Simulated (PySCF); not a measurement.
How the electrostatic solvation energy scales with the dielectric constant

System: CH3CH2–Se–SH (C2H6SSe), singlet, geometry from GFN2-xTB. Level: M062X/6-31G run with PySCF. Sums are taken with unrounded values, so a last digit can differ.

IEF-PCM at a fixed geometry gives E(solvent) - E(gas) = -3.85 kcal/mol in dichloromethane (ε = 8.93). Other solvents: tetrahydrofuran (ε = 7.4257), chloroform (ε = 4.7113), n-hexane (ε = 1.8819).

**Question.** Estimate the other solvents by scaling with f(ε) = (ε - 1)/(2ε + 1) (Onsager, for a dipole).

**Answer.** f = 0.4205 for dichloromethane; each estimate is -3.85 × f(ε)/0.4205.
| solvent | f(ε) | estimate (kcal/mol) | IEF-PCM run (kcal/mol) |
|---|---|---|---|
| tetrahydrofuran | 0.4054 | -3.71 | -3.68 |
| chloroform | 0.3561 | -3.26 | -3.17 |
| n-hexane | 0.1851 | -1.69 | -1.55 |
The scaling leaves out higher multipoles, the cavity's shape and the solute's polarisation. Cavity and dispersion terms are in neither column.
